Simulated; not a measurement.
HAl, charge -1, doublet, at the geometry of the source list (a state made from the parent by changing its charge; the spin is typed, not shown lowest) (a gas-phase anion, which may not be bound at this level); the program with PBE/pcseg-1.

This input is right and runs as meant.

The program was given this input:
Input:
```yaml
crystal:
  periodic: [false, false, false]
  atoms:
    - {symbol: Al, position_ang: [0.44950000, 0.13630000, -0.65720000]}
    - {symbol: H, position_ang: [-0.44950000, -0.13630000, 0.65720000]}
basis:
  gaussian:
    orbitals: pcseg-1.json
hamiltonian:
  xc: pbe
total_charge: -1
magnetization: {spin_polarized: true, initial_magnetization: 1}
```
The basis file holds pcseg-1 in the JSON format of the Basis Set Exchange.

It converges to -242.82609 Eh.

Edit:
Input:
```diff
   gaussian:
-    orbitals: pcseg-1.json
+  orbitals: pcseg-1.json
 hamiltonian:
```

Question: What happens when this is run?

Answer: The block under gaussian lost its indent. The program stops before any SCF cycle: `Error: YAML parse error: error: line 7 column 11: 'gaussian:' is empty; name the basis at 'orbitals', or remove the key`.

Edit:
Input:
```diff
   gaussian:
-    orbitals: pcseg-1.json
+    orbitals_basis: pcseg-1.json
 hamiltonian:
```

Question: Predict the outcome of the edited job.

Answer: A key is misspelt. The program stops before any SCF cycle: `Error: YAML parse error: error: line 8 column 5: unknown field 'orbitals_basis', expected one of orbitals, fitting, final_grid, nuclear_model, ghost_atoms, point_charges, symmetry_tolerance_ang, pivot_positions_ang, initial_orbitals, maximum_overlap, occupatio`.

Edit:
Input:
```diff
 hamiltonian:
-  xc: pbe
+  xc: pe
 total_charge: -1
```

Question: What does the program do after this edit?

Answer: The functional is misspelt as pe. The program stops before any SCF cycle: `Error: YAML parse error: error: line 10 column 7: hamiltonian.xc: unknown variant 'pe', expected one of 'lda', 'lda-pw', 'pw92', 'pbe', 'pbesol', 'rpbe', 'revpbe', 'blyp', 'pbe0', 'revpbe0', 'b3lyp', 'b3lyp5', 'hse06', 'wpbeh', 'hiss', 'lc_wpbe', 'cam_b3lyp', `.
